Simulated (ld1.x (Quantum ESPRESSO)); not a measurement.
Values are calculated unless marked as measured or tabulated.
# Hardness and transferability of assorted potentials

Generated with ld1.x 7.5 (TM, RRKJ, ultrasoft, PAW), atompaw 4.2 or ONCVPSP 4.0.1. The cutoff is in Ry: for ld1.x and atompaw files where the sum of valence levels is converged to 10 mRy in a Bessel basis, for ONCV files where the hardest occupied wave has 1 mHa per electron of residual kinetic energy. The error is the largest all-electron minus pseudo excitation energy over each file’s own four to seven test configurations (ionisations up to +4, promotions, holes and added fractions of an electron), all of which were solved. The labels leave out finer settings (local radius, basis sizes, second energies), which also bear on the numbers. Spin-polarised tests are not counted. The rows are a selection from randomly drawn settings: files with unsolved tests, undetermined cutoffs or missed reference levels are left out.

A true bound ghost makes a file unfit for plane-wave use even where its test errors are small: the radial tests pick states by their node count and pass the ghost by.

```tsv
element	potential	cutoff (Ry)	largest error (meV)	bound ghosts
S	ultrasoft, PBE, scalar-relativistic, rc 1.45/1.80 (sp), local smoothed, core correction no, reference 3s2 3p3.5	18	+102	none
Ga	TM, PW91, scalar-relativistic, rc 1.95/2.40 (sp), local p, core correction yes, reference 4s2 4p1	15	-206	s
Kr	TM semilocal, BP86, scalar-relativistic, rc 1.40/1.55/1.25 (spd), local d, core correction yes, reference 4s2 4p5	50	-9.1	none
Zr	RRKJ, PBEsol, fully relativistic, rc 3.30/3.25/2.75 (spd), local s, core correction no, reference 4d2 5s2 5p0	18	+162	none
Sb	TM, PBEsol, scalar-relativistic, rc 1.50/1.95/1.30 (spd), local s, core correction yes, reference 4d10 5s2 5p3	100	-3.8	none
Os	RRKJ, LDA (PZ), scalar-relativistic, rc 1.90/2.30/2.35 (spd), local s, core correction yes, reference 5d6 6s0 6p0	30	-104	none
Pt	PAW, PBE, non-relativistic, rc 2.50/4.05/2.35 (spd), local smoothed, core correction yes, reference 5d9 6s0 6p0	21	-959	none
At	RRKJ, Wu–Cohen, fully relativistic, rc 1.50/1.70 (sp), local s, core correction yes, reference 6s2 6p5	60	-263	none
```

Q: Fill in the row for Ar: PAW, PBE, non-relativistic, rc 1.10/1.00/1.10 (spd), local smoothed, core correction yes, reference 3s2 3p4.

A: cutoff 45 Ry, largest error -32 meV, bound ghosts: none.

Time and hardware: 9 timed runs behind this needed 0.84 to 2.5 s of wall time each (median 1.5 s), on one thread (processor not recorded).
